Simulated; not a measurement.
Consider the isomerisation: `C/N=C(\C)[SiH3]` → `CC(C)[Si]N`.

Calculated with an electronic-structure code (gas phase, PBE0-D4/def2-TZVP geometries, no zero-point term in ΔE). CBS: MP2 limit from def2 TZ/QZ plus the TZ coupled-cluster correction, frozen cores. Functionals use def2-TZVPP. B3LYP here is the variant with VWN-RPA as its local correlation; programs differ in this. One conformer a species, not always the lowest.

CCSD(T)/CBS gives -98.4 kJ/mol.

(1) Another level gave -84.9 kJ/mol. Which?
A. B3LYP/def2-TZVPP
B. CCSD/def2-TZVPP
C. ωB97M-V/def2-TZVPP
D. B2PLYP/def2-TZVPP

Largest T1 diagnostic among the species: 0.012.

Answers

(1) A. B3LYP -84.9, CCSD/def2-TZVPP -96.2, B2PLYP -89.0, ωB97M-V -104.2 kJ/mol.

The D4 term adds −4.1 kJ/mol with B3LYP and −2.0 kJ/mol with PBE0; it sums over pairs of atoms, weighted by their polarisabilities, and B3LYP, whose exchange is more repulsive, gets the larger term. In def2-TZVPP, CCSD(T) changes the Hartree–Fock value by −22.9 kJ/mol (the triples alone add +1.8 kJ/mol) and MP2 changes it by −27.0 kJ/mol. From PBE to PBE0 (25 % exact exchange), in def2-TZVPP and without D4, ΔE moves by −5.0 kJ/mol.

CCSD(T)/CBS has its own doubt, a few kJ/mol and more with outer-core shells, so smaller differences from it don't rank the levels.

Wall times of runs on species here (14 atoms): PBE0-D4/def2-TZVPP single point (2 runs), 3.4 to 3.5 s each; wB97M-V/def2-TZVPP single point (2 runs), 13 to 14 s each; PBE0-D4/def2-TZVP relaxation (2 runs), 54 to 94 s each; CCSD(T)/def2-TZVPP single point (2 runs), 4.3 to 4.8 min each. They ran on 4 threads of Arm Neoverse V1 or Arm Neoverse V2. The hosts were shared with other jobs. The program was a development build.
